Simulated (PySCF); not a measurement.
Ligand exchange on a metal centre used in film growth or etching (Ti CH3-H). Isolated molecules, 0 K electronic values unless said otherwise.

Calculation: B3LYP-D3(BJ)/def2-TZVP // PBE-D3(BJ)/def2-SVP (PySCF). B3LYP has the VWN-RPA correlation part, as in Gaussian. 

| species | coordination number | HOMO (eV) |
|---|---|---|
| 0 of 4 CH3 replaced by H ([Ti(CH3)4]) | 4 | -7.28 |
| 1 of 4 CH3 replaced by H ([Ti(CH3)3(H)]) | 4 | (withheld) |
| 3 of 4 CH3 replaced by H ([Ti(CH3)(H)3]) | 4 | (withheld) |
| 4 of 4 CH3 replaced by H ([Ti(H)4]) | 4 | -8.63 |

Problem. Fill in the missing entries.

Solution. 
- 1 of 4 CH3 replaced by H ([Ti(CH3)3(H)]), HOMO (eV): -7.48
- 3 of 4 CH3 replaced by H ([Ti(CH3)(H)3]), HOMO (eV): -8.10
